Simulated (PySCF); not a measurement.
## Two-component Hartree-Fock for No¹⁰¹⁺ (nobelium, charge +101)

Start: 1s1; 1s1/2 filled at m_j = +1/2. Calculated with PySCF 2.14 in an even-tempered Gaussian basis (14 s from 470 bohr⁻², ratio 2.4; 12 p from 610 bohr⁻², ratio 2.4; 3 d from 1900 bohr⁻², ratio 2.6; 3 f from 2800 bohr⁻², ratio 2.6): generalised Hartree-Fock with the X2C-1e Hamiltonian and a Gaussian nucleus; one run each with spin-orbit coupling (SO) switched off, then screened by Boettger's factors.

```csv
spinor shell,electrons,"ε, spin-free (eV)","ε, screened SO (eV)",weight of nominal j (screened SO),"rms radius, screened SO (bohr)"
1s1/2,1,-169195.2,-169195.2,1.000,0.0127
```

| quantity | spin-free | screened SO |
| --- | --- | --- |
| E (hartree) | -6217.80727 | -6217.80727 |
| M_J | 1/2 | 1/2 |
| ⟨J²⟩ | 0.750 | 0.750 |
| ⟨L²⟩ | 0.000 | 0.000 |
| ⟨S²⟩ | 0.750 | 0.750 |

Breit and QED terms are absent; they matter most for the inner s and p1/2 levels.

Densities and radii are taken from the X2C orbitals without a picture-change correction, which distorts them close to the nucleus.

Without spin-orbit coupling the j labels of p, d and f shells carry no meaning; the spin-free column gives the mean over the occupied spinors of each nl shell.
